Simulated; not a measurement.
The numbers below are computed, except where a source is named.
Bk III, configuration [Xe] 4f14 5d10 5f9 6s1.75 6p6 6d0.25 (fractional occupations, a model configuration).

Level of theory: Dirac Kohn-Sham, BP86, spin-unpolarised, spherical densities, point nucleus; open shells fill j = l - 1/2 first (a radial shooting solver on a logarithmic mesh with Libxc functionals).

Energy parts (hartree):
part                       energy
total                 -32231.1315
kinetic                40877.9878
electron-nucleus      -84452.6123
Hartree                11875.5036
exchange-correlation    -532.0106

Orbitals (lengths in bohr, moments of r in powers of bohr; <r^-3> diverges for s and p1/2; r(max) is where P^2 peaks):
orbital,occ.,eigenvalue (hartree),<r^-3>,r(max)
1s1/2,2,-4852.292,-,0.007332
2s1/2,2,-925.2127,-,0.04463
2p1/2,2,-893.2687,-,0.03136
2p3/2,4,-709.3682,42910,0.04098
3s1/2,2,-237.8074,-,0.1264
3p1/2,2,-223.3562,-,0.1167
3p3/2,4,-180.3893,10900,0.1356
3d3/2,4,-158.1427,1949,0.1039
3d5/2,6,-149.7144,1452,0.1088
4s1/2,2,-62.79551,-,0.2806
4p1/2,2,-56.19727,-,0.2762
4p3/2,4,-44.69880,2961,0.3123
4d3/2,4,-34.39744,502.9,0.2993
4d5/2,6,-32.32719,363.8,0.3094
4f5/2,6,-18.76197,92.79,0.2599
4f7/2,8,-18.19878,86.21,0.2643
5s1/2,2,-14.63841,-,0.5749
5p1/2,2,-11.98053,-,0.5886
5p3/2,4,-9.09010,740.1,0.6617
5d3/2,4,-5.23434,106.4,0.7053
5d5/2,6,-4.80527,75.56,0.7286
6s1/2,1.75,-2.53627,-,1.213
6p1/2,2,-1.75987,-,1.320
6p3/2,4,-1.30888,107.9,1.531
5f5/2,6,-0.69725,9.457,0.8901
5f7/2,3,-0.64311,8.459,0.9089
7s1/2,0,-0.56123,-,2.959
6d3/2,0.25,-0.51306,7.314,2.101
6d5/2,0,-0.48448,4.970,2.207
7p1/2,0,-0.40493,-,3.498
7p3/2,0,-0.34712,14.60,4.070

The highest occupied level is 6d3/2 at -13.961 eV. The configuration is held as typed, so some empty levels lie below it. Summed over all electrons, <r^2> = 55.68 bohr^2, which gives a Langevin (diamagnetic) susceptibility term of -44.1 x 10^-6 cm^3/mol. The density falls to 0.001 e/bohr^3 at r = 3.69 bohr.

Cost: the calculation behind this took 0.35 s of wall time on one thread (processor not recorded).
